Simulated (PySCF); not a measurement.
A PySCF script (with the pyscf-properties extension) for the NMR shieldings of `C(OC)[C@H](F)[CH2][GeH3]`, C₄H₁₁FGeO, on a GFN2-xTB geometry:

```python
import basis_set_exchange as bse
import numpy as np
from pyscf import gto, dft
from pyscf.prop import nmr

atoms = """
C     3.276983   -0.015338    0.741032
O     2.094882    0.444725    0.138969
C     0.958872   -0.282191    0.534437
C    -0.279434    0.328422   -0.109953
F    -0.708019    1.407887    0.659227
C    -1.447335   -0.630929   -0.224502
Ge   -3.110836    0.431000   -0.368752
H     3.468328   -1.066643    0.490037
H     3.231932    0.082899    1.832395
H     4.083188    0.603101    0.353761
H     1.051559   -1.334085    0.217471
H     0.842723   -0.259659    1.628996
H    -0.008756    0.757778   -1.080210
H    -1.495725   -1.261460    0.664855
H    -1.304511   -1.283469   -1.084184
H    -3.467385    1.061507    0.929662
H    -4.239047   -0.465109   -0.778741
H    -2.956176    1.487883   -1.409474
"""
names = dict.fromkeys(["C", "O", "F", "Ge", "H"], "pcSseg-1")
basis = {el: gto.basis.parse(bse.get_basis(n, elements=[el], fmt="nwchem")) for el, n in names.items()}
mol = gto.M(atom=atoms, basis=basis, charge=0, verbose=0)
mf = dft.RKS(mol, xc="PBE0")
mf.grids.level = 2
mf.grids.alignment = dft.numint.BLKSIZE   # the property module wants whole blocks of grid points
mf.conv_tol = 1e-9
mf.kernel()

calc = nmr.RKS(mf)   # GIAO
C = mf.mo_coeff
Co = C[:, mf.mo_occ > 0]
resp = mf.gen_response(singlet=True, hermi=2)
def vind(x):   # induced exchange potential for any number of trial vectors
    d = np.einsum("pi,xij,qj->xpq", C, 2 * x.reshape(-1, C.shape[1], Co.shape[1]), Co, optimize=True)
    return np.einsum("xpq,pi,qj->xij", resp(d - d.transpose(0, 2, 1)), C, Co, optimize=True).ravel()
mo1, _ = nmr.rhf.solve_mo1(calc, with_cphf=vind)
sigma = calc.kernel(mo1)
for i, s in enumerate(sigma):   # ppm
    print("%2d %-2s %9.2f" % (i, mol.atom_pure_symbol(i), np.trace(s) / 3))
```

**Question.** What does it print?

**Answer.** 
```
 0 C     125.59
 1 O     308.14
 2 C     102.91
 3 C      90.09
 4 F     360.08
 5 C     168.41
 6 Ge   1576.19
 7 H      28.47
 8 H      28.34
 9 H      27.75
10 H      28.30
11 H      28.07
12 H      26.80
13 H      30.41
14 H      30.62
15 H      28.11
16 H      28.29
17 H      28.18
```

These numbers come from an equivalent density-fitted implementation of the same equations, which agrees with the script to about 0.01 ppm for H and up to a few tenths of a ppm for heavy atoms, so last digits may differ.

Relativistic effects, spin–orbit coupling among them, are left out; they matter for Ge and for the light atoms bonded to it.

Size and cost of the density-fitted run: 198 basis functions, 50 s wall time on 1 thread of an Arm Neoverse V1, shared host; peak memory 0.8 GiB.
